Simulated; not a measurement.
Saddle point of CH₅BF₂, closed shell (CH₃BF₂ ([CH3][B]([F])[F]) + H₂ → BHF₂ ([F][BH][F]) + CH₄; bonds formed: B1–H6, C2–H5; bonds broken: B1–C2, H5–H6), PBE0-D4/def2-TZVP structure:

B1  (-0.231, -0.774, 0.273)
C2  (0.042, 0.854, -0.324)
F3  (-0.697, -1.546, -0.736)
F4  (-0.934, -0.710, 1.428)
H5  (0.901, -0.196, 0.173)
H6  (1.012, -1.186, 0.568)
H7  (-1.027, 0.991, -0.512)
H8  (0.362, 1.603, 0.400)
H9  (0.572, 0.964, -1.271)
(Å)

Energies are electronic, without zero-point energy. Barriers and step energies count from the start structure reached by relaxing down the imaginary mode; all methods use the PBE0-D4 structures, on which another method's saddle can fall below an end. Basis: def2-TZVPP, with def2-QZVPP for the basis limit; cores frozen in the correlated methods. B3LYP uses VWN-RPA correlation. Extrapolation: Hartree–Fock as exp(−7.88 √X), correlation as X^−2.97.

```json
{"method": "SPW92", "barrier (eV)": "?", "step energy (eV)": "-0.067"}
{"method": "PBE-D4", "barrier (eV)": "1.727", "step energy (eV)": "-0.123"}
{"method": "BLYP-D4", "barrier (eV)": "2.017", "step energy (eV)": "-0.169"}
{"method": "r2SCAN-D4", "barrier (eV)": "1.853", "step energy (eV)": "-0.120"}
{"method": "B97M-V", "barrier (eV)": "1.952", "step energy (eV)": "-0.137"}
{"method": "PBE0-D4", "barrier (eV)": "1.849", "step energy (eV)": "-0.140"}
{"method": "B3LYP-D4", "barrier (eV)": "2.076", "step energy (eV)": "-0.183"}
{"method": "r2SCAN0-D4", "barrier (eV)": "1.941", "step energy (eV)": "-0.137"}
{"method": "BHLYP-D4", "barrier (eV)": "2.236", "step energy (eV)": "-0.214"}
{"method": "CAM-B3LYP-D4", "barrier (eV)": "2.080", "step energy (eV)": "-0.187"}
{"method": "wB97X-V", "barrier (eV)": "2.066", "step energy (eV)": "-0.163"}
{"method": "wB97M-V", "barrier (eV)": "2.067", "step energy (eV)": "-0.145"}
{"method": "B2PLYP", "barrier (eV)": "?", "step energy (eV)": "-0.201"}
{"method": "PBE-QIDH", "barrier (eV)": "1.998", "step energy (eV)": "-0.158"}
{"method": "RPA on PBE", "barrier (eV)": "?", "step energy (eV)": "-0.204"}
{"method": "HF", "barrier (eV)": "2.779", "step energy (eV)": "-0.313"}
{"method": "MP2", "barrier (eV)": "2.110", "step energy (eV)": "-0.165"}
{"method": "CCSD", "barrier (eV)": "2.219", "step energy (eV)": "-0.205"}
{"method": "CCSD(T)", "barrier (eV)": "2.140", "step energy (eV)": "-0.182"}
```

Q: Fill in the withheld barriers. (An estimate is asked for; the value comes from the calculation.)

A: The calculation gives: B2PLYP 2.127; RPA on PBE 2.145; SPW92 1.316 eV. Each is the energy of the saddle less that of the start structure, by the same method.

For comparison, the barrier by CCSD(T) at an estimated basis limit (MP2 extrapolated from triple and quadruple zeta, plus CCSD(T) − MP2 in triple zeta) is 2.135 eV.

The T1 diagnostic stays at or below 0.013. The start structure is not quite a true minimum (one mode of 79i cm⁻¹).

Labels in which every atom is bracketed show which atoms are joined, not bond orders.

For scale, one of the runs: CCSD(T)/def2-TZVPP, 194 basis functions, launched by `dft run in.yaml --threads 4 --pin off --events-out ev --progress --plain --max-ram 9574MiB`. The run took 53 s on 4 CPU threads of an Arm Neoverse V1 (shared host), with 2.4 GiB of host memory at its peak.
